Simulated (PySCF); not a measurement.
Predicted microwave data (PBE0-D3(BJ)/def2-SVP geometry optimisation, gas phase in PySCF 2.14.0) for one isomer of C3H10BN:

```
Rotational constants : A = 17526, B = 2156, C = 2140 MHz
Dipole components    : |μa| = 1.89 D, |μb| = 0.84 D, |μc| = 0.96 D
Inertial defect      : -27.05 u·Å²
κ                    : -1.00
```

Question: Which candidate fits, each taken in the one conformer that was computed?
A. `CNB(C)C`
B. `[CH3:1][CH:2]([CH3:3])[BH:4][NH2:5]` with C1–C2–B4–N5 -122°
C. `[BH2:1][NH:2][CH:3]([CH3:4])[CH3:5]` with B1–N2–C3–C4 117°
D. `[BH2:1][NH:2][CH2:3][CH2:4][CH3:5]` with B1–N2–C3–C4 -113°, N2–C3–C4–C5 -179°
E. `[CH3:1][CH2:2][B:3]([CH3:4])[NH2:5]` with C1–C2–B3–C4 180°
F. `[CH3:1][CH2:2][CH2:3][BH:4][NH2:5]` with C1–C2–C3–B4 180°, C2–C3–B4–N5 0°

Answer: D. It is BNCCC, a near-prolate asymmetric top, point group C1. The candidates at the same level (rigid rotor, commonest isotopes):

```csv
SMILES,A (MHz),B (MHz),C (MHz),μa (D),μb (D),μc (D),Δ (u·Å²),point group,rotor
CC(C)BN,7435,3185,2532,1.63,0.06,1.09,-27.03,near Cs,asymmetric top
CCCBN,13057,2357,2073,0.54,1.63,0.00,-9.35,Cs,near-prolate asymmetric top
BNC(C)C,7519,3611,2782,2.10,0.00,0.79,-25.54,Cs,asymmetric top
CNB(C)C,7122,3463,2436,1.29,0.64,0.00,-9.45,–,asymmetric top
CCB(C)N,7856,3218,2384,0.11,1.42,0.00,-9.37,Cs,asymmetric top
BNCCC,17526,2156,2140,1.89,0.84,0.96,-27.05,C1,near-prolate asymmetric top
```

`CCCBN` has A 25 % too low; `CNB(C)C` has B 61 % too high; `CCB(C)N` has A 55 % too low; `BNC(C)C` has B 67 % too high; `CC(C)BN` has A 58 % too low. No structure here is proved a minimum.

Timing: 6 timed runs behind this (PBE0-D3(BJ)/def2-SVP geometry optimisation; inputs of 15 atoms) took 23 to 87 s of wall time each (median 45 s), on one thread of Arm Neoverse N1 or Arm Neoverse V2. The hosts were shared with other jobs.
